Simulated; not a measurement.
Consider the ligand exchange at a Ge–C bond: `[GeH3][CH]1[SiH2][SiH2]1` + `N[SiH3]` → `[SiH3][NH][GeH3]` + `C1[SiH2][SiH2]1`.

Gas-phase electronic energies from the program, PBE0-D4/def2-TZVP geometries. CBS: MP2 limit from def2 TZ/QZ plus the TZ coupled-cluster correction, frozen cores. This one scheme is used for every species. Functionals use def2-TZVPP. B3LYP here is the variant with VWN-RPA as its local correlation; programs differ in this. For Ge outer-core shells are correlated without core-valence functions, which leaves a few kJ/mol of doubt a bond. Scalar relativity is left out up to krypton.

| level | ΔE (kcal/mol) | difference from CCSD(T)/CBS |
| --- | --- | --- |
| PBE-D4 | 0.5 | -0.2 |
| r2SCAN-D4 | -0.2 | -0.9 |
| PBE0-D4 | 0.4 | -0.3 |
| B3LYP-D4 | -0.8 | -1.5 |
| ωB97X-V | -0.8 | -1.5 |
| ωB97M-V | -0.3 | -1.0 |
| B2PLYP | -1.1 | -1.8 |
| PBE | -0.2 | -0.9 |
| r2SCAN | -0.4 | -1.1 |
| PBE0 | -0.2 | -0.9 |
| B3LYP | -1.8 | -2.5 |
| HF/def2-TZVPP | -3.2 | -3.9 |
| MP2/def2-TZVPP | 0.8 | 0.1 |
| SCS-MP2/def2-TZVPP | -0.3 | -1.0 |
| CCSD/def2-TZVPP | -0.5 | -1.2 |
| CCSD(T)/def2-TZVPP | -0.1 | -0.8 |
| HF/def2-QZVPP | -3.4 | -4.1 |
| MP2/def2-QZVPP | 1.2 | 0.5 |
| SCS-MP2/def2-QZVPP | 0.0 | -0.7 |
| HF/CBS(def2) | -3.4 | -4.1 |
| MP2/CBS(def2) | 1.6 | 0.9 |
| CCSD/CBS(def2) | 0.2 | -0.5 |
| CCSD(T)/CBS | 0.7 | 0 |

Largest T1 diagnostic among the species: 0.013.

In def2-TZVPP, CCSD(T) changes the Hartree–Fock value by +3.2 kcal/mol (the triples alone add +0.5 kcal/mol) and MP2 changes it by +4.1 kcal/mol. The D4 term adds +1.0 kcal/mol with B3LYP and +0.6 kcal/mol with PBE0; it sums over pairs of atoms, weighted by their polarisabilities, and B3LYP, whose exchange is more repulsive, gets the larger term.

CCSD(T)/CBS has its own doubt, a few kJ/mol and more with outer-core shells, so smaller differences from it don't rank the levels.

Wall times of runs on species here (7 to 12 atoms): PBE-D4/def2-TZVPP single point (4 runs), 0.65 to 3.2 s each; B97M-V/def2-TZVPP single point (3 runs), 2 to 9 s each; PBE0-D4/def2-TZVP relaxation (4 runs), 4 to 37 s each; PBE0-D4/def2-TZVP vibrational analysis (3 runs), 15 s to 2.2 min each. They ran on 2 to 4 threads of various AMD EPYC, Arm Neoverse and Intel Xeon processors (where recorded). Some hosts were shared, and the program was a development build.
